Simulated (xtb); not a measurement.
xtb input:

```bash
xtb mol.xyz --gfn 2 --ohess tight --chrg 0 --uhf 1
```
mol.xyz:
```
8

F      2.18851991     0.01377861     1.15368235
C      1.81245668    -0.37481861    -0.09677113
C      0.64921383    -0.33792243    -0.57990769
C     -0.72966763     0.08281242    -0.28387702
F     -0.79994544     0.50197164     0.98394500
F     -1.19693394     1.02593878    -1.02027703
F     -1.59009029    -1.00900120    -0.33033099
H      2.73458242    -0.71096911    -0.70599272
```

**Question.** What final total energy does it print?

**Answer.** -25.72996 Eh (GFN2-xTB).
